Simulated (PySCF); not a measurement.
Isomers of C7H13FO2 side by side.

PySCF, PBE0/def2-SVPD, density fitting, gas phase; each molecule at its own PBE0-D3(BJ)/def2-SVP geometry, one conformer. Singlet excitations by full TDDFT with frozen cores, triplets by Tamm–Dancoff TDDFT and ionisation energies by ΔSCF, from the lowest of the holes tried. 

Torsions of the conformers computed, which needn't be the lowest (atom-mapped SMILES):
- `[CH3:1][O:2][CH:3]([O:4][CH3:5])/[C:6]([CH3:7])=[C:8](/[CH3:9])[F:10]`: C1–O2–C3–O4 -165°, O2–C3–O4–C5 64°, O2–C3–C6–C7 66°
- `[CH3:1][CH2:2][O:3]/[C:4]([O:5][CH3:6])=[C:7](/[CH3:8])[CH2:9][F:10]`: C1–C2–O3–C4 -85°, C2–O3–C4–O5 -69°, O3–C4–O5–C6 -45°, C4–C7–C9–F10 -107°
- `[CH3:1][CH2:2][C@@:3]1([O:4][C@H:5]([CH3:6])[F:7])[CH2:8][CH2:9][O:10]1`: C1–C2–C3–O4 -56°, C2–C3–O4–C5 -70°, C3–O4–C5–C6 -158°
- `[CH3:1][CH2:2][C@@:3]1([O:4][C@@H:5]([CH3:6])[F:7])[CH2:8][CH2:9][O:10]1`: C1–C2–C3–O4 62°, C2–C3–O4–C5 -165°, C3–O4–C5–C6 163°
- `[CH3:1][CH2:2][O:3][C@@H:4]1[CH2:5][C@@H:6]1[C@H:7]([F:8])[O:9][CH3:10]`: C1–C2–O3–C4 -178°, C2–O3–C4–C5 158°, C5–C6–C7–F8 -155°, C6–C7–O9–C10 -173°
- `[CH3:1][CH2:2][O:3][C@@H:4]1[CH2:5][C@H:6]1[C@@H:7]([F:8])[O:9][CH3:10]`: C1–C2–O3–C4 -71°, C2–O3–C4–C5 165°, C5–C6–C7–F8 32°, C6–C7–O9–C10 171°
- `[CH3:1][CH2:2][O:3]/[C:4]([O:5][CH3:6])=[C:7](\[CH3:8])[CH2:9][F:10]`: C1–C2–O3–C4 178°, C2–O3–C4–O5 -57°, O3–C4–O5–C6 -58°, C4–C7–C9–F10 -123°
- `[CH3:1][CH2:2][O:3][C@@H:4]1[CH2:5][C@@H:6]1[C@@H:7]([F:8])[O:9][CH3:10]`: C1–C2–O3–C4 -79°, C2–O3–C4–C5 174°, C5–C6–C7–F8 69°, C6–C7–O9–C10 173°
- `[CH3:1][C@H:2]([F:3])[C:4](=[O:5])[O:6][C:7]([CH3:8])([CH3:9])[CH3:10]`: C1–C2–C4–O5 -63°, C2–C4–O6–C7 180°, C4–O6–C7–C8 -62°

The conformers of `CCC[C@@H]1OCCO[C@H]1F`, `CO[C@@H]1CC[C@H](CF)CO1` and `CO[C@@]1(F)CCCCOC1` aren't listed.

Reference: `CCC[C@@H]1OCCO[C@H]1F`, with HOMO energy -7.27 eV, LUMO energy 0.77 eV, lowest singlet excitation 6.97 eV, lowest triplet excitation 6.80 eV, mean polarisability 92.6 au and vertical ionisation energy 9.15 eV.

Changes against it:

| molecule | Δ electronic energy (kcal/mol) | Δ HOMO energy (eV) | Δ LUMO energy (eV) | Δ lowest singlet excitation (eV) | Δ lowest triplet excitation (eV) | Δ mean polarisability (au) | Δ vertical ionisation energy (eV) |
| --- | --- | --- | --- | --- | --- | --- | --- |
| CCO/C(OC)=C(/C)CF | +22.4 | +0.76 | -0.40 | -0.94 | -2.72 | +5.5 | -0.83 |
| CO[C@@H]1CC[C@H](CF)CO1 | +0.4 | -0.44 | -0.14 | +0.32 | +0.39 | -1.7 | +0.43 |
| CC[C@@]1(O[C@@H](C)F)CCO1 | +5.7 | -0.50 | -0.08 | +0.34 | +0.33 | -1.6 | +0.52 |
| CCO[C@@H]1C[C@@H]1[C@H](F)OC | +24.6 | -0.06 | 0.00 | +0.05 | +0.05 | +1.1 | +0.08 |
| CCO[C@@H]1C[C@H]1[C@@H](F)OC | +25.4 | +0.23 | -0.04 | -0.10 | -0.06 | +0.8 | -0.24 |
| CCO/C(OC)=C(\C)CF | +22.2 | +0.73 | -0.35 | -0.95 | -2.66 | +6.9 | -0.78 |
| CCO[C@@H]1C[C@@H]1[C@@H](F)OC | +26.5 | +0.08 | -0.06 | -0.15 | -0.14 | +0.2 | -0.10 |
| C[C@H](F)C(=O)OC(C)(C)C | -17.7 | -0.65 | -0.76 | -1.20 | -1.53 | +0.3 | +0.69 |

Rows whose labels were lost:

```tsv
row	Δ electronic energy (kcal/mol)	Δ HOMO energy (eV)	Δ LUMO energy (eV)	Δ lowest singlet excitation (eV)	Δ lowest triplet excitation (eV)	Δ mean polarisability (au)	Δ vertical ionisation energy (eV)
P	+6.3	-0.59	-0.08	+0.43	+0.44	-1.6	+0.64
Q	+3.0	-0.07	-0.11	-0.03	+0.02	-1.9	+0.03
R	+24.1	+0.38	-0.40	-0.64	-2.65	+4.6	-0.38
```

Question: Which row belongs to which of `COC(OC)/C(C)=C(/C)F`, `CC[C@@]1(O[C@H](C)F)CCO1` and `CO[C@@]1(F)CCCCOC1`?

Answer: P = `CC[C@@]1(O[C@H](C)F)CCO1`, Q = `CO[C@@]1(F)CCCCOC1` and R = `COC(OC)/C(C)=C(/C)F`. P and Q are told apart most clearly by the vertical ionisation energy (+0.64 against +0.03 eV); P and R are told apart most clearly by the lowest triplet excitation (+0.44 against -2.65 eV); Q and R are told apart most clearly by the lowest triplet excitation (+0.02 against -2.65 eV); P comes close to the labelled row of `CC[C@@]1(O[C@@H](C)F)CCO1` in every column.

Question: Which row has the smallest HOMO–LUMO gap and which the largest, and does the HOMO or the LUMO shift more there?

Answer: Smallest, counted from the reference: `CCO/C(OC)=C(/C)CF`, -1.16 eV (HOMO +0.76, LUMO -0.40), the larger shift being that of the HOMO. Largest: P, +0.51 eV (HOMO -0.59, LUMO -0.08), the larger shift being that of the HOMO.

Question: Fit a straight line for the change of the lowest triplet excitation against that of the lowest singlet excitation over the labelled rows, and test it on P, Q and R.

Answer: Over the 8 labelled rows the slope is 1.95 eV/eV, the intercept -0.15 eV, r = 0.91 and the standard error 0.59 eV. P: predicted +0.69, computed +0.44 eV; Q: predicted -0.21, computed +0.02 eV; R: predicted -1.40, computed -2.65 eV. The mean miss is 0.58 eV, against 1.3 eV for guessing the labelled rows' mean: the line carries over to these rows.

Run times: 12 timed runs behind this (TDDFT PBE0/def2-SVPD; inputs of 23 atoms) needed 2.6 to 14 min of wall time each (median 7.6 min), on one thread of various Arm Neoverse processors. The hosts were shared with other jobs, which can slow a run.
